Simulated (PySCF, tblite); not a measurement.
Isomers of C5H9BO3. Level: GFN2-xTB in tblite, geometry and Hessian alike; calculated harmonic values, unscaled, isolated species. This tight-binding method is rough: wavenumbers can miss measured ones by several per cent, in bad cases by 10 to 20. Modes of hydrogen on boron can be 10 to 20 % off. One conformer each.

Electronic energies: PBE0-D3(BJ)/def2-SVP at its own geometries (PySCF, gas phase).

| SMILES | electronic energy, lowest = 0 (kJ/mol) |
| --- | --- |
| CC(=O)[C@@H]1CCOBO1 | 0.0 |
| COC[B@@H-]1OC=CC=[O+]1 | 204.0 |
| COCC1=[O+][BH2-]OC=C1 | 211.8 |
| CCOC1=CO[BH2-][O+]=C1 | 236.2 |

**Question.** How do GFN2-xTB zero-point energies change the relative energies?

**Answer.** 
```json
{"SMILES": "CC(=O)[C@@H]1CCOBO1", "ZPE (kJ/mol)": "368.4", "of it from modes above 1550 cm⁻¹": "169.1", "electronic (kJ/mol)": "0.0", "with ZPE, lowest = 0 (kJ/mol)": "0.0", "lowest mode (cm⁻¹)": "28", "rings": "1"}
{"SMILES": "COC[B@@H-]1OC=CC=[O+]1", "ZPE (kJ/mol)": "360.9", "of it from modes above 1550 cm⁻¹": "166.2", "electronic (kJ/mol)": "204.0", "with ZPE, lowest = 0 (kJ/mol)": "196.5", "lowest mode (cm⁻¹)": "58", "rings": "1"}
{"SMILES": "COCC1=[O+][BH2-]OC=C1", "ZPE (kJ/mol)": "357.1", "of it from modes above 1550 cm⁻¹": "163.1", "electronic (kJ/mol)": "211.8", "with ZPE, lowest = 0 (kJ/mol)": "200.6", "lowest mode (cm⁻¹)": "35", "rings": "1"}
{"SMILES": "CCOC1=CO[BH2-][O+]=C1", "ZPE (kJ/mol)": "358.2", "of it from modes above 1550 cm⁻¹": "164.6", "electronic (kJ/mol)": "236.2", "with ZPE, lowest = 0 (kJ/mol)": "226.1", "lowest mode (cm⁻¹)": "30", "rings": "1"}
```

The zero-point energies span 11.3 kJ/mol, from `COCC1=[O+][BH2-]OC=C1` to `CC(=O)[C@@H]1CCOBO1`. The order is unchanged.

**Question.** And how do the electronic energies of GFN2-xTB itself compare?

**Answer.** `CC(=O)[C@@H]1CCOBO1` 0.0; `COC[B@@H-]1OC=CC=[O+]1` 207.7; `COCC1=[O+][BH2-]OC=C1` 168.7; `CCOC1=CO[BH2-][O+]=C1` 175.2 kJ/mol, lowest = 0. Against the energies above, taken from the same isomer `CC(=O)[C@@H]1CCOBO1`, the largest difference is 61.0 kJ/mol. The two levels were optimised apart and needn't hold the same conformer.

**Question.** What do entropy and thermal enthalpy add at 298.15 K and 1 bar (rigid rotor, harmonic oscillator, one conformer each)?

**Answer.** 
```json
{"SMILES": "CC(=O)[C@@H]1CCOBO1", "point group": "C1", "symmetry number": "1", "S (J/(mol K))": "394.3", "H − H(0) (kJ/mol)": "26.05", "ZPE + H − H(0) − TS (kJ/mol)": "276.9"}
{"SMILES": "COCC1=[O+][BH2-]OC=C1", "point group": "Cs", "symmetry number": "1", "S (J/(mol K))": "413.5", "H − H(0) (kJ/mol)": "28.15", "ZPE + H − H(0) − TS (kJ/mol)": "262.0"}
{"SMILES": "CCOC1=CO[BH2-][O+]=C1", "point group": "C1", "symmetry number": "1", "S (J/(mol K))": "409.6", "H − H(0) (kJ/mol)": "28.00", "ZPE + H − H(0) − TS (kJ/mol)": "264.1"}
```

Not tabulated: `COC[B@@H-]1OC=CC=[O+]1` (point group not settled).

Wall time of the runs with 18 atoms in the input: PBE0-D3(BJ)/def2-SVP geometry optimisation in PySCF (4 runs), 2.5 to 10 min each. They ran on one thread of Arm Neoverse N1 or Intel Xeon at 2.5 GHz. Each time covers all that its run computed. The hosts were shared with other jobs, which can slow a run.
